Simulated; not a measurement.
Q: Method: Dirac Kohn-Sham, BLYP, spin-unpolarised, spherical densities, finite nucleus; open shells are shared between the two j in proportion to 2j + 1; Fermi nuclear charge, rms radius of each element as measured or else 0.836 A^(1/3) + 0.57 fm; computed with a radial shooting solver on a logarithmic mesh with Libxc functionals. Each species is in its NIST ground configuration. Rank Cr, Mo, Sg, W by radius at which the density is 0.001 e/bohr^3 (bohr), largest first.

A: Sg 4.84, W 4.81, Mo 4.72, Cr 4.49.

Timing: 8 timed runs behind this took 0.15 to 0.33 s of wall time each (median 0.22 s), on one thread (processor not recorded).
